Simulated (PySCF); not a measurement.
C6H9FO2: core ionisation energies

Species: C6H9FO2.
Atom-mapped SMILES: `[CH2:1]=[CH:2][C@@:3]1([F:4])[CH2:5][O:6][CH2:7][CH2:8][O:9]1`

Computed with delta-SCF UKS SCAN, pcX-2 on the ionised atom, pcseg-1 elsewhere, spin-free X2C (PySCF 2.14.0). Each binding energy is the total energy of the core-ionised species, with the hole localised on one atom, minus that of the ground state; both are solved self-consistently, so orbital relaxation is included.

**Question.** Give the core binding energies atom by atom.

**Answer.** 
```
atom(s)                 bonded to  level  binding energy (eV)  above the level's lowest (eV)  count
     F4                         C   F 1s               691.96                           0.00      1
     O9                       2 C   O 1s               538.81                          +0.23      1
     O6                       2 C   O 1s               538.58                           0.00      1
     C3              F, O and 2 C   C 1s               294.29                          +3.77      1
     C7              O, C and 2 H   C 1s               292.34                          +1.82      1
     C8              O, C and 2 H   C 1s               292.33                          +1.81      1
     C5              O, C and 2 H   C 1s               292.25                          +1.73      1
     C2  C (double bond), C and H   C 1s               290.75                          +0.23      1
     C1   C (double bond) and 2 H   C 1s               290.52                           0.00      1
```

Lowest listed C 1s: C1, bonded to C (double bond) and 2 H. Highest, 3.77 eV above it: C3, bonded to F, O and 2 C. The widest gap between neighbouring values is 1.95 eV, between 292.34 and 294.29 eV. Summing the Pauling electronegativity differences to the bonded atoms, each weighted by its formal bond order, gives -0.70 for the lowest site and +2.32 for the highest; no listed site has a larger sum than the highest. The values 292.33 and 292.34 eV lie too close for their order to be trusted.

The 2 O 1s values lie within 0.23 eV of each other; Gaussian lines of 0.5 eV full width would blend them into one maximum.

**Question.** Which photon wavelength matches the C 1s of C1 threshold?

**Answer.** λ = hc/E = 12398.42 eV Å / 290.52 eV = 42.677 Å.

Geometry: PBE0-D3(BJ)/def2-SVP, one conformer, isolated molecule.

Hardware: Arm Neoverse N1, one thread, shared host with 64 logical CPUs at a one-minute load of 58. Cost: 5.1 min of wall time, 0.69 GiB resident at most.
